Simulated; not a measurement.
All-electron atom: Re3+ in [Kr] 4d10 4f14 5s1.5 5p6 5d4 6s0.5 (fractional occupations, a model configuration).

All-electron calculation, Dirac Kohn-Sham, LDA (Slater exchange, Perdew-Wang correlation), spin-unpolarised, spherical densities, finite nucleus; open shells are shared between the two j in proportion to 2j + 1; Fermi nuclear charge, rms radius 5.3698 fm. Program: a radial shooting solver on a logarithmic mesh with Libxc functionals.

Energy parts (hartree):
total: -16701.7438
kinetic: 18872.0175
electron-nucleus: -41693.5661
Hartree: 6441.8192
exchange-correlation: -322.0144

Orbitals (lengths in bohr, moments of r in powers of bohr; r(90%) holds 90 % of the orbital's charge):
orbital  occ.  eigenvalue (hartree)  r(90%)      <r>   <1/r>
1s1/2       2             -2627.854  0.0329  0.01805   88.64
2s1/2       2             -456.4258   0.118  0.07564   21.62
2p1/2       2             -437.0434   0.104  0.06248   21.59
2p3/2       4             -384.1952   0.115  0.07055   18.04
3s1/2       2             -106.6129   0.290   0.1971   7.934
3p1/2       2             -97.91452   0.282   0.1871   7.855
3p3/2       4             -86.44071   0.302   0.2020   6.932
3d3/2       4             -71.73515   0.275   0.1765   6.829
3d5/2       6             -69.24207   0.281   0.1811   6.613
4s1/2       2             -23.21757   0.633   0.4408   3.342
4p1/2       2             -19.58474   0.648   0.4451   3.234
4p3/2       4             -16.89919   0.696   0.4788   2.911
4d3/2       4             -10.91194   0.740   0.4935   2.700
4d5/2       6             -10.41551   0.757   0.5049   2.623
4f5/2       6              -2.86581   0.941   0.5733   2.186
4f7/2       8              -2.77293   0.956   0.5818   2.155
5s1/2     1.5              -4.35350    1.47    1.028   1.319
5p1/2       2              -3.23620    1.63    1.120   1.196
5p3/2       4              -2.81338    1.77    1.215   1.084
5d3/2     1.6              -1.32761    2.44    1.615  0.8005
5d5/2     2.4              -1.28380    2.51    1.659  0.7772
6s1/2     0.5              -1.13212    3.52    2.476  0.5187

The highest occupied level is 6s1/2 at -30.807 eV. The electron density at the nucleus is 1.54e+06 e/bohr^3.

The run behind this took 0.22 s on one thread (processor not recorded).
